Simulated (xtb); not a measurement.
xtb input (GFN1-xTB):

```bash
xtb mol.xyz --gfn 1 --sp --chrg 0 --uhf 1
```
mol.xyz:
```
10

C      1.35368752    -1.80749710     1.18633106
Ge    -0.23577788    -1.19442857     0.17032990
C     -1.83084521    -1.15570902     1.34879187
I      0.22335402     1.23005990    -0.55681228
H      1.20013005    -2.83724428     1.51047324
H      2.24571078    -1.74760227     0.56710223
H      1.47442052    -1.16464382     2.05981854
H     -1.60402592    -0.53456876     2.21686729
H     -2.06227340    -2.16951817     1.67690667
H     -2.68388708    -0.73864636     0.81858857
```

Output:

```
           -------------------------------------------------
          |                Calculation Setup                |
           -------------------------------------------------

           -------------------------------------------------
          |                 G F N 1 - x T B                 |
           -------------------------------------------------

        Reference                      10.1021/acs.jctc.7b00118
      * Hamiltonian:
        H0-scaling (s, p, d)           1.850000    2.250000    2.000000
        zeta-weighting                 0.000000
      * Dispersion:
        s8                             2.400000
        a1                             0.630000
        a2                             5.000000
        s9                             0.000000
      * Repulsion:
        kExp                           1.500000
        rExp                           1.000000
      * Coulomb:
        alpha                          2.000000
        third order                    atomic
        anisotropic                    false
      * Halogen bond correction:
        rad-scale                      1.300000
        damping                        0.440000

          ...................................................
          :                      SETUP                      :
          :.................................................:
          :  # basis functions                  40          :
          :  # atomic orbitals                  38          :
          :  # shells                           22          :
          :  # electrons                        25          :
          :  # halogen bonds                     0          :
          :  max. iterations                   250          :
          :  Hamiltonian                  GFN1-xTB          :
          :  restarted?                      false          :
          :  GBSA solvation                  false          :
          :  PC potential                    false          :
          :  electronic temp.          300.0000000     K    :
          :  accuracy                    1.0000000          :
          :  -> integral cutoff          0.2500000E+02      :
          :  -> integral neglect         0.1000000E-07      :
          :  -> SCF convergence          0.1000000E-05 Eh   :
          :  -> wf. convergence          0.2000000E-04 e    :
          :  Broyden damping             0.4000000          :
          :  net charge                          0          :
          :  unpaired electrons                  1          :
          ...................................................

 iter      E             dE          RMSdq      gap      omega  full diag
   1    -12.7213323 -0.127213E+02  0.915E+00    4.48       0.0  T
   2    -12.5884377  0.132895E+00  0.617E+00    1.97       1.0  T
   3    -13.1655955 -0.577158E+00  0.299E+00    3.92       1.0  T
   4    -13.1612353  0.436026E-02  0.182E+00    3.87       1.0  T
   5    -13.2022527 -0.410174E-01  0.482E-01    4.06       1.0  T
   6    -13.2058058 -0.355309E-02  0.205E-01    3.87       1.0  T
   7    -13.2059971 -0.191330E-03  0.178E-01    3.88       1.0  T
   8    -13.2065146 -0.517498E-03  0.110E-02    3.91       2.9  T
   9    -13.2065160 -0.135576E-05  0.327E-03    3.91       9.7  T
  10    -13.2065161 -0.138488E-06  0.923E-04    3.91      34.3  T
  11    -13.2065161 -0.134239E-07  0.828E-05    3.91     382.1  T
  12    -13.2065161 -0.298215E-10  0.348E-05    3.91     907.9  T

   *** convergence criteria satisfied after 12 iterations ***

         #    Occupation            Energy/Eh            Energy/eV
      -------------------------------------------------------------
         1        2.0000           -0.8756626             -23.8280
       ...           ...                  ...                  ...
         7        2.0000           -0.5066780             -13.7874
         8        2.0000           -0.5056056             -13.7582
         9        2.0000           -0.4425101             -12.0413
        10        2.0000           -0.4408081             -11.9950
        11        2.0000           -0.4298492             -11.6968
        12        2.0000           -0.4170276             -11.3479
        13        1.0000           -0.3332918              -9.0693 (HOMO)
        14                         -0.1895431              -5.1577 (LUMO)
        15                         -0.1371551              -3.7322
        16                         -0.1365082              -3.7146
        17                         -0.1283731              -3.4932
        18                         -0.1189560              -3.2370
       ...                                ...                  ...
        38                          0.4965822              13.5127
      -------------------------------------------------------------
                  HL-Gap            0.1437488 Eh            3.9116 eV
             Fermi-level           -0.3182886 Eh           -8.6611 eV

 SCC (total)                   0 d,  0 h,  0 min,  0.013 sec
 SCC setup                      ...        0 min,  0.000 sec (  0.815%)
 Dispersion                     ...        0 min,  0.000 sec (  0.321%)
 classical contributions        ...        0 min,  0.000 sec (  0.130%)
 integral evaluation            ...        0 min,  0.003 sec ( 20.972%)
 iterations                     ...        0 min,  0.005 sec ( 35.033%)
 molecular gradient             ...        0 min,  0.006 sec ( 41.250%)
 printout                       ...        0 min,  0.000 sec (  1.352%)

         :::::::::::::::::::::::::::::::::::::::::::::::::::::
         ::                     SUMMARY                     ::
         :::::::::::::::::::::::::::::::::::::::::::::::::::::
         :: total energy             -13.091265997297 Eh    ::
         :: gradient norm              0.020683975454 Eh/a0 ::
         :: HOMO-LUMO gap              3.911603193311 eV    ::
         ::.................................................::
         :: SCC energy               -13.206516123917 Eh    ::
         :: -> electrostatic           0.004179281494 Eh    ::
         :: repulsion energy           0.119029972242 Eh    ::
         :: dispersion energy         -0.003779845621 Eh    ::
         :: halogen bond corr.         0.000000000000 Eh    ::
         :: add. restraining           0.000000000000 Eh    ::
         :: total charge              -0.000000000000 e     ::
         :::::::::::::::::::::::::::::::::::::::::::::::::::::

           -------------------------------------------------
          |                Property Printout                |
           -------------------------------------------------

    * Orbital Energies and Occupations

         #    Occupation            Energy/Eh            Energy/eV
      -------------------------------------------------------------
         1        2.0000           -0.8756626             -23.8280
         2        2.0000           -0.6186830             -16.8352
         3        2.0000           -0.6093702             -16.5818
         4        2.0000           -0.5534780             -15.0609
         5        2.0000           -0.5126960             -13.9512
         6        2.0000           -0.5123071             -13.9406
         7        2.0000           -0.5066780             -13.7874
         8        2.0000           -0.5056056             -13.7582
         9        2.0000           -0.4425101             -12.0413
        10        2.0000           -0.4408081             -11.9950
        11        2.0000           -0.4298492             -11.6968
        12        2.0000           -0.4170276             -11.3479
        13        1.0000           -0.3332918              -9.0693 (HOMO)
        14                         -0.1895431              -5.1577 (LUMO)
Note: The following floating-point exceptions are signalling: IEEE_UNDERFLOW_FLAG IEEE_DENORMAL
normal termination of xtb
        15                         -0.1371551              -3.7322
        16                         -0.1365082              -3.7146
        17                         -0.1283731              -3.4932
        18                         -0.1189560              -3.2370
        19                         -0.1006742              -2.7395
        20                         -0.0982304              -2.6730
        21                         -0.0914884              -2.4895
        22                         -0.0604686              -1.6454
        23                         -0.0586899              -1.5970
        24                         -0.0476578              -1.2968
       ...                                ...                  ...
        38                          0.4965822              13.5127
      -------------------------------------------------------------
                  HL-Gap            0.1437488 Eh            3.9116 eV
             Fermi-level           -0.3182886 Eh           -8.6611 eV

  Mulliken/CM5 charges         n(s)   n(p)   n(d)
     1C    -0.17186 -0.30585   1.050  3.122  0.000
     2Ge    0.15962  0.07850   1.519  1.892  0.430
     3C    -0.17186 -0.30585   1.050  3.122  0.000
     4I    -0.02925  0.00369   2.032  4.990  0.007
     5H     0.03409  0.08663   0.966  0.000  0.000
     6H     0.03301  0.08579   0.967  0.000  0.000
     7H     0.03957  0.09234   0.960  0.000  0.000
     8H     0.03957  0.09234   0.960  0.000  0.000
     9H     0.03409  0.08663   0.966  0.000  0.000
    10H     0.03301  0.08579   0.967  0.000  0.000

Wiberg/Mayer (AO) data.
largest (>0.10) Wiberg bond orders for each atom

 ---------------------------------------------------------------------------
     #   Z sym  total        # sym  WBO       # sym  WBO       # sym  WBO
 ---------------------------------------------------------------------------
     1   6 C    3.969 --     5 H    0.973     6 H    0.972     2 Ge   0.966
                             7 H    0.960
     2  32 Ge   3.506 --     4 I    1.422     3 C    0.966     1 C    0.966
     3   6 C    3.969 --     9 H    0.973    10 H    0.972     2 Ge   0.966
                             8 H    0.960
     4  53 I    1.530 --     2 Ge   1.422
     5   1 H    1.006 --     1 C    0.973
     6   1 H    1.008 --     1 C    0.972
     7   1 H    1.003 --     1 C    0.960
     8   1 H    1.003 --     3 C    0.960
     9   1 H    1.006 --     3 C    0.973
    10   1 H    1.008 --     3 C    0.972
 ---------------------------------------------------------------------------

Topologies differ in total number of bonds
Writing topology from bond orders to xtbtopo.mol

 dipole moment from electron density (au)
     X       Y       Z
  -0.1219  -0.7159   0.4829  total (Debye):    2.217

           -------------------------------------------------
          | TOTAL ENERGY              -13.091265997297 Eh   |
          | GRADIENT NORM               0.020683975454 Eh/α |
          | HOMO-LUMO GAP               3.911603193311 eV   |
           -------------------------------------------------

------------------------------------------------------------------------
------------------------------------------------------------------------
 total:
 SCF:
```
